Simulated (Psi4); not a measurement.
The aim was a calculation of C$_{2}$H$_{5}$N, charge -1, doublet, at a GFN2-xTB geometry (a state made from the parent by changing its charge; the spin is typed, not shown lowest) (a gas-phase anion, which may not be bound at this level) with MP2/6-31G (Psi4).

Input for Psi4:
```
memory 2 GB

molecule {
-1 2
C 
N  1 1.408405
C  2 1.379739 1 113.906540
H  1 1.127812 2 114.589383 3 72.372770
H  1 1.104080 4 105.888608 2 -121.004583
H  1 1.127094 5 106.851270 4 110.675326
H  3 1.115021 2 118.570369 1 29.249437
H  3 1.097542 7 112.239971 2 -134.966297
}

set basis 6-13g
set reference uhf

energy('mp2')
print_variables()
```

The log (banner, timings and long lists left out):

```

Traceback (most recent call last):
  File "psi4", line 375, in <module>
  File "<string>", line 29, in <module>
  File "site-packages/psi4/driver/driver.py", line 533, in energy
  File "site-packages/psi4/driver/procrouting/proc.py", line 167, in select_mp2
  File "site-packages/psi4/driver/procrouting/proc.py", line 4366, in run_dfmp2
  File "site-packages/psi4/driver/procrouting/proc.py", line 1934, in scf_helper
  File "site-packages/psi4/driver/p4util/python_helpers.py", line 229, in _core_wavefunction_build
  File "site-packages/psi4/driver/p4util/python_helpers.py", line 169, in _pybuild_basis
  File "site-packages/psi4/driver/qcdb/libmintsbasisset.py", line 722, in pyconstruct
  File "site-packages/psi4/driver/qcdb/libmintsbasisset.py", line 976, in construct

psi4.driver.qcdb.exceptions.BasisSetNotFound: BasisSet::construct: Unable to find a basis set for atom 1 for key BASIS among:
  Shell Entries: ['C']
  Basis Sets: [('6-13G', '6-13G', None)]
  File Path: tmpjlz0qgqm, tmpjlz0qgqm, basis
  Input Blocks:

Printing out the relevant lines from the Psithon --> Python processed input file:
    H  3 1.097542 7 112.239971 2 -134.966297
    """)
    core.IO.set_default_namespace("")
    core.set_global_option("BASIS", "6-13g")
    core.set_global_option("REFERENCE", "uhf")
--> energy('mp2')
    print_variables()

!----------------------------------------------------------------------------------!
!                                                                                  !
!  BasisSet::construct: Unable to find a basis set for atom 1 for key BASIS among: !
!   Shell Entries: ['C']                                                           !
!   Basis Sets: [('6-13G', '6-13G', None)]                                         !
!   File Path: tmpjlz0qgqm,      !
!     tmpjlz0qgqm,               !
!     basis                                          !
!   Input Blocks:                                                                  !
!                                                                                  !
!----------------------------------------------------------------------------------!

QcdbException BasisSetNotFound: BasisSet::construct: Unable to find a basis set for atom 1 for key BASIS among:
  Shell Entries: ['C']
  Basis Sets: [('6-13G', '6-13G', None)]
  File Path: tmpjlz0qgqm, tmpjlz0qgqm, basis
  Input Blocks:
```

### Question
What went wrong, and how is it mended?

### Answer
The basis name is misspelt as 6-13g. The program stops before any SCF cycle: `psi4.driver.qcdb.exceptions.BasisSetNotFound: BasisSet::construct: Unable to find a basis set for atom 1 for key BASIS among:`. Mend: type 6-31G.
```diff
-set basis 6-13g
+set basis 6-31g
 set reference uhf
```
The mended run converges to -133.18772 Eh.
